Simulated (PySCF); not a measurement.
Species: (ClZn-mu-SMe)2, C2H6Cl2S2Zn2 (singlet state).
Bonds: Zn1–Cl2, Zn1–S3, Zn1–S7, S3–C4, S3–Zn5, Zn5–Cl6, Zn5–S7, S7–C8. Hydrogens: H9, H10, H11 on C4; H12, H13, H14 on C8.

Level of theory: PBE0-D3(BJ)/def2-SVP geometry optimisation, gas phase (PySCF 2.14.0).

Q: Give the optimised bond lengths and angles.

A: 
```csv
bond,length (Å)
"Zn1–Cl2, Zn5–Cl6",2.137
"Zn1–S3, S3–Zn5",2.347
Zn1–S7,2.335
"S3–C4, S7–C8",1.833
C4–H9 and 5 like bonds,1.098
Zn5–S7,2.355
```

Bonds in one row agree within 0.01 Å and their mean is given. A selection of angles:
```csv
angle,degrees
Cl2–Zn1–S3,123.9
Cl2–Zn1–S7,130.7
S3–Zn1–S7,98.5
Zn1–S3–C4,99.1
Zn1–S3–Zn5,74.8
C4–S3–Zn5,100.7
S3–C4–H9,110.1
S3–C4–H11,107.8
H9–C4–H10,110.2
S3–Zn5–Cl6,127.9
Zn5–S7–C8,102.7
S7–C8–H14,112.1
```

Torsions: Cl2–Zn1–S3–C4 -27° (synperiplanar); Cl2–Zn1–S7–Zn5 123° (anticlinal); Zn1–S3–Zn5–Cl6 132° (anticlinal); S3–Zn5–S7–Zn1 28° (synperiplanar).

Zn1 (zinc bonded to Cl and 2 S) has angles 130.7°, 123.9° and 98.5°, sum 353.1°, 0.34 Å off the plane of its three neighbours. S3 (sulfur bonded to C and 2 Zn) is pyramidal (angles 100.7°, 99.1° and 74.8°, sum 274.6°, 1.16 Å off the plane of its three neighbours). The 4 S–Zn bonds span 2.335 Å (Zn1–S7) to 2.355 Å (Zn5–S7), a spread of 0.020 Å. Of the pairs four or more bonds apart, Cl2···H9 is among the closest relative to their van der Waals radii: 3.05 Å, 103 % of the sum of Bondi's values.

Point group: C1 (no symmetry element, even within 0.4 Å). Stationary, but not proved a minimum.

Timing: the PBE0-D3(BJ)/def2-SVP geometry optimisation behind this (14 atoms in its input) took 6.7 min (wall time) on one thread of Arm Neoverse V2, with a peak memory of 1.2 GiB. The host was shared with other jobs.
